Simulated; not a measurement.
Results of a calculation; reference values are marked as such.
Q: The mean radii <r> (bohr) of the occupied orbitals of an atom or ion are listed with their occupations. Level of theory: scalar-relativistic Kohn-Sham, PBEsol, spin-unpolarised, spherical densities, finite nucleus; Fermi nuclear charge, rms radius of each element as measured or else 0.836 A^(1/3) + 0.57 fm (a radial shooting solver on a logarithmic mesh with Libxc functionals).

| orbital | occ. | <r> |
|---|---|---|
| 1s | 2 | 0.009471 |
| 2s | 2 | 0.03980 |
| 2p | 6 | 0.04060 |
| 3s | 2 | 0.1042 |
| 3p | 6 | 0.1145 |
| 3d | 10 | 0.1059 |
| 4s | 2 | 0.2222 |
| 4p | 6 | 0.2511 |
| 4d | 10 | 0.2595 |
| 4f | 14 | 0.2458 |
| 5s | 2 | 0.4370 |
| 5p | 6 | 0.5083 |
| 5d | 10 | 0.5720 |
| 6s | 2 | 0.8825 |
| 5f | 14 | 0.6726 |
| 6p | 6 | 1.105 |
| 6d | 10 | 1.545 |
| 7s | 2 | 2.166 |
| 7p | 2 | 3.581 |

Name the element and its charge.

A: Z = 114, flerovium, charge 0: Fl in [Rn] 5f14 6d10 7s2 7p2. The 1s radius gives Z: for a bare nucleus <r> = (2 gamma + 1)/(2Z) with gamma = sqrt(1 - (Z/c)^2), 0.009254 bohr for Z = 114, and screening makes it slightly larger (0.009471 here). The occupations add up to 114, and the charge is Z minus that.

Time and hardware: the calculation behind this needed 0.16 s on one thread (processor not recorded).
